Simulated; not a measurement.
The numbers below are computed, except where a source is named.
Rh I, configuration [Kr] 4d9 (not the ground configuration). Level of theory: scalar-relativistic Kohn-Sham, PBEsol, spin-polarised, spherical densities, finite nucleus; open shells are filled with parallel spins first (spin-orbit coupling, left out, can overturn this in heavy ions); Fermi nuclear charge, rms radius 4.4945 fm (a radial shooting solver on a logarithmic mesh with Libxc functionals).

Local quantities along the radius. ELF = 1/(1 + alpha^2) is the electron localisation function; alpha = (tau - tau_W)/tau_unif compares the Pauli kinetic energy density with that of the uniform gas (summed over spins). tau is taken from the large components.

```
   r/bohr * ELF (the largest magnitude, 1, reaches the edge; | marks zero)
 0.001736 |                                                      *
 0.002333 |                                                      *
 0.003137 |                                                      *
 0.004218 |                                                      *
 0.005671 |                                                      *
 0.007564 |                                                      *
  0.01017 |                                                      *
  0.01367 |                                                      *
  0.01838 |                                                     *
  0.02471 |                                                *
  0.03296 |                                 *
  0.04432 |                  *
  0.05958 |                    *
  0.08011 |                                   *
   0.1077 |                                         *
   0.1448 |                              *
   0.1931 |               *
   0.2597 |                             *
   0.3491 |                                          *
   0.4694 |                                *
    0.631 |         *
   0.8484 |                               *
    1.132 |                                        *
    1.521 |                              *
    2.045 |               *
     2.75 |      *
    3.697 |  *
    4.971 |*
     6.63 *
    8.914 *
```

On this mesh the ELF has minima near r = 0.052, 0.19, 0.63 bohr, which separate the shells, and maxima near 0.11 (0.76), 0.35 (0.77), 1.1 (0.75).

Self-consistent cycle (total energy in hartree, residual of the potential): 1: -4780.859012, 3e+00; 2: -4781.491355, 2e+00; 3: -4781.658440, 5e-01; 4: -4781.672655, 2e-01; 5: -4781.674930, 1e-01; 6: -4781.680985, 2e-02; 7: -4781.681057, 1e-02; 8: -4781.681097, 2e-03; 9: -4781.681099, 3e-04; 10: -4781.681099, 3e-05; 11: -4781.681099, 9e-06; 12: -4781.681099, 3e-07; 13: -4781.681099, 4e-08; 14: -4781.681099, 2e-08; 15: -4781.681099, 8e-10.

Run time: the run behind this took 0.31 s of wall time on one thread of Arm Neoverse N1. The host was shared with other jobs, which can slow a run.
